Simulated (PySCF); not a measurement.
Structure problem from calculated spectra and properties.

Formula: C8H5F3.

- Dipole: 1.91 D [wB97X-D/def2-SVPD]
- UV, strongest line: among the 10 lowest singlet transitions: S5 at 6.63 eV (187 nm, f = 0.411) [TDDFT wB97X-D/def2-SVPD]
- Triplet: lowest triplet excitation (Tamm–Dancoff): 3.34 eV [TDA wB97X-D/def2-SVPD]
- 1H NMR: chemical shifts (computed TMS as zero) by class: 7.72 (2 H), 7.55 (2 H), 7.39 (1 H) ppm [GIAO PBE/pcSseg-2]
- Rotational structure: rotational constants A, B, C: 2.456, 0.703, 0.547 GHz [PBE0-D3(BJ)/def2-SVP]
- Polarisability: 98.0 au [wB97X-D/def2-SVPD]
- 13C NMR: chemical shifts (computed TMS as zero) by class: 167.9 (1 C), 139.5 (1 C), 137.3 (1 C), 136.4 (2 C), 134.4 (1 C), 129.6 (2 C) ppm [GIAO PBE/pcSseg-2]
- UV, first state: lowest singlet excitation: 5.11 eV (243 nm, f = 0.024) [TDDFT wB97X-D/def2-SVPD]
- NMR, other nuclei: isotropic shieldings of nuclei other than C and H, by class: 253 (1 F), 266 (1 F), 349 (1 F) ppm [GIAO PBE/pcSseg-2]

Gas-phase values; electronic properties from PySCF, density fitting. Levels stand in brackets. NMR shifts are as computed; neighbouring signals can stand in another order in a measured spectrum. The structure is a single PBE0-D3(BJ)/def2-SVP conformer in the gas phase; no vibrational or solvent corrections. NMR classes are plain means over equivalent atoms (diastereotopic ones count apart unless rotation or inversion swaps them), as if these changed places fast.

Q: Give a SMILES that accounts for the data.

A: Numbering: `[F:1][C:2]([F:3])=[C:4]([F:5])[c:6]1[cH:7][cH:8][cH:9][cH:10][cH:11]1`. Its formula, C8H5F3, gives 5 degrees of unsaturation: 1 ring and 4 π bonds in the structure found (Kekulé form). 8 carbons fall into 6 classes; from least to most shielded: =CF2 carbon [C2] (167.9 ppm), vinylic C–F carbon [C4] (139.5 ppm), substituted aromatic carbon [C6] (137.3 ppm), aromatic CH carbon [C8/C10] (136.4 ppm, 2 C), aromatic CH carbon [C9] (134.4 ppm), aromatic CH carbon [C7/C11] (129.6 ppm, 2 C). Hydrogen classes from least to most shielded: 2 H on the ortho carbons, C7/C11 (7.72 ppm), 2 H on the meta carbons, C8/C10 (7.55 ppm), 1 H on the para carbon, C9 (7.39 ppm). The other shieldings belong to: 253 ppm, vinyl fluorine [F1]; 266 ppm, vinyl fluorine [F3]; 349 ppm, vinyl fluorine [F5]. By its constants the optimised geometry is an asymmetric top. Structure: (trifluorovinyl)benzene (`FC(F)=C(F)C1=CC=CC=C1`). Computed isomers that give other values at the same levels: `FC(F)(F)C1c2ccccc21` (rotational constant A: 2.678 GHz; this holds for the one conformer computed); `C=CCC#CC#CC(F)(F)F` (rotational constant A: 3.689 GHz; this holds for the one conformer computed); `C=C1C=CC(C(F)=C(F)F)=C1` (rotational constant A: 2.711 GHz; this holds for the one conformer computed). The assignments are read from this structure; whether some other isomer fits the data as well wasn't checked.

The values belong to the conformer `[F:1][C:2]([F:3])=[C:4]([F:5])[c:6]1[cH:7][cH:8][cH:9][cH:10][cH:11]1`: C2–C4–C6–C7 -178°.

Wall-clock times with 16 atoms in the input: TDDFT wB97X-D/def2-SVPD, 55 s on 2 threads; PBE/pcSseg-2 NMR shielding, 2.1 min on 2 threads; PBE0-D3(BJ)/def2-SVP geometry optimisation (4 runs), 1.8 to 7 min each on 1 to 2 threads. They ran on various Arm Neoverse and Intel Xeon processors. Each time covers all that its run computed. The hosts were shared, so the times are rough.
